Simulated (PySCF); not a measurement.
Isomers of C2H8OSi. Isolated molecules, 0 K electronic values unless said otherwise. One relaxed conformer stands for each flexible species; it need not be the lowest. Strings in code marks are SMILES.

The T1 excitation (TDA) from two functionals at the same geometries (r2SCAN-D4/def2-TZVP), both in PySCF: PBE-D3(BJ)/def2-TZVP and r2SCAN-D4/def2-TZVP. Excitations are Tamm–Dancoff values on a coarser integration grid. The basis has no diffuse functions, so Rydberg states are missing or too high.

```
species                                                      r2SCAN-D4/def2-TZVP (eV)
-----------------------------------------------------------  ------------------------
`C[C@@H](O)[SiH3]` (Si–C–O–H torsion 178°)                                       6.73
`OC[SiH2]C` (C–Si–C–O torsion 173°, Si–C–O–H torsion -54°)                       5.99
`C(C[SiH3])O` (H–O–C–C torsion -62°, O–C–C–Si torsion -49°)                      6.85
`C[SiH](C)O` (C–Si–O–H torsion 68°)                                              7.22
```

**Question.** What does PBE-D3(BJ)/def2-TZVP give for each?

**Answer.** 
- `C[C@@H](O)[SiH3]` (Si–C–O–H torsion 178°): 5.97
- `OC[SiH2]C` (C–Si–C–O torsion 173°, Si–C–O–H torsion -54°): 5.37
- `C(C[SiH3])O` (H–O–C–C torsion -62°, O–C–C–Si torsion -49°): 6.04
- `C[SiH](C)O` (C–Si–O–H torsion 68°): 6.45
Over these rows, drawn at random from the members with no instability flagged (it was tested for open shells, ions and some series alone), PBE minus r2SCAN-D4: mean -0.74 eV, from -0.81 eV to -0.63 eV.
